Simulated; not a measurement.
`[SiH3]P` + `C1N[SiH2]1` → `PN1C[SiH2]1` + SiH₄  (cleavage of the P–Si bond)

Isolated molecules relaxed with PBE0-D4/def2-TZVP; ΔE leaves out vibrations. CBS: MP2 limit from def2 TZ/QZ plus the TZ coupled-cluster correction, frozen cores. This one scheme is used for every species. Functionals use def2-TZVPP. One conformer a species, not always the lowest.

CCSD(T)/CBS gives +23.8 kJ/mol.

Question: Another level gave +25.4 kJ/mol. Which?
A. CAM-B3LYP-D4/def2-TZVPP
B. PBE0-D4/def2-TZVPP
C. PBE-QIDH/def2-TZVPP
D. PBE/def2-TZVPP

Answer: C. PBE-QIDH 25.4, PBE 36.0, CAM-B3LYP-D4 13.8, PBE0-D4 30.1 kJ/mol.

Largest T1 diagnostic among the species: 0.013.

Leaving LDA and LC-ωPBE aside and taking each functional with its dispersion term where it has one, the values, not all of them listed here, spread over 20.7 kJ/mol, from BHLYP-D4 to PBE-D4. LDA lies −5.6 kJ/mol from PBE without D4. From BLYP to BHLYP (50 % exact exchange), in def2-TZVPP and without D4, ΔE moves by −8.0 kJ/mol. At CCSD(T), def2-SVP lies −6.2 kJ/mol from the extrapolated value and def2-TZVPP −1.4 kJ/mol.

CCSD(T)/CBS has its own doubt, a few kJ/mol and more with outer-core shells, so smaller differences from it don't rank the levels.

Wall-clock times of runs on species here (5 to 10 atoms): CCSD(T)/def2-SVP single point (4 runs), 0.15 to 4 s each; PBE0-D4/def2-TZVP vibrational analysis (4 runs), 9 s to 3.1 min each. They ran on 2 threads of Arm Neoverse V1 (where recorded). Some hosts were shared, so the times are rough. The program was a development build.
